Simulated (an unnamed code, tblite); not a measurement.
Spin states of [W(SCN)(CO)5]- (WC6SNO5⁻), formally d⁶, each relaxed with PBE-D4/def2-SVP in the unnamed code. Electronic energies in the gas phase.

In the def2 sets W takes a core potential; there is no spin–orbit coupling. The xTB rows come from tblite. Correlated methods freeze 17 core orbitals; core or outer-core shells of W are correlated, in sets that lack core-valence functions.

Singlet geometry:

```xyz
14

W     0.233    0.373   -0.065
S     0.095   -2.012   -1.226
C    -1.068   -2.829   -0.322
N    -1.881   -3.445    0.284
C     0.350    2.163    0.794
O     0.413    3.220    1.308
C     0.300   -0.587    1.765
O     0.354   -1.127    2.794
C     0.171    1.228   -1.932
O     0.139    1.718   -2.992
C    -1.833    0.400    0.014
O    -2.996    0.425    0.045
C     2.280    0.264   -0.196
O     3.444    0.209   -0.270
```

Triplet geometry (Cs within 0.1 Å):

```csv
atom,x (Å),y (Å),z (Å)
W1,0.1343,0.4389,-0.0314
S2,-1.3643,-1.3260,-1.3378
C3,-1.3388,-2.7945,-0.5227
N4,-1.3144,-3.8276,0.0605
C5,1.2437,1.8087,0.9010
O6,1.8959,2.6145,1.4486
C7,1.5779,-1.0276,0.2589
O8,2.4160,-1.8228,0.4572
C9,-1.3911,1.7968,-0.3897
O10,-2.2294,2.5964,-0.5855
C11,-0.6553,-0.2453,1.7647
O12,-1.0638,-0.6041,2.8032
C13,0.8389,1.0156,-1.8939
O14,1.2504,1.3772,-2.9332
```

Only these spin states were relaxed. A quintet, which d6 allows, wasn't run and may lie lower.

```
   level  triplet − singlet (kJ/mol)  lowest of these
GFN1-xTB                       236.3          singlet
GFN2-xTB                       211.2          singlet
```

Task: Estimate the rows for HF/def2-SVPD, MP2/def2-SVPD.

Result: 
```json
{"level": "HF/def2-SVPD", "triplet − singlet (kJ/mol)": "227.4", "lowest of these": "singlet", "remarks": "test for broken spin undecided (singlet)"}
{"level": "MP2/def2-SVPD", "triplet − singlet (kJ/mol)": "352.6", "lowest of these": "singlet", "remarks": "test for broken spin undecided (singlet)"}
```

The xTB methods have no spin-polarisation term.

Task: How do the metal–ligand distances follow the spin state?

Result: 
| state | donor atoms | mean metal–ligand distance (Å) | range (Å) | Mulliken spin on the metal (PBE0) |
| --- | --- | --- | --- | --- |
| singlet | 6 | 2.148 | 1.99–2.66 | 0 |
| triplet | 6 | 2.159 | 1.99–2.66 | 0.59 |

⟨S²⟩ at PBE0-D4/def2-SVPD: singlet 0.00 (pure 0.00).

Wall time of the runs with 14 atoms in the input: PBE-D4/def2-SVP relaxation in the unnamed code (2 runs), 21 to 55 s each on 4 threads; MP2/def2-SVPD single point in the unnamed code (2 runs), 29 to 89 s each on 4 threads. They ran on Arm Neoverse V1. The hosts were shared, and the unnamed code was a development build.
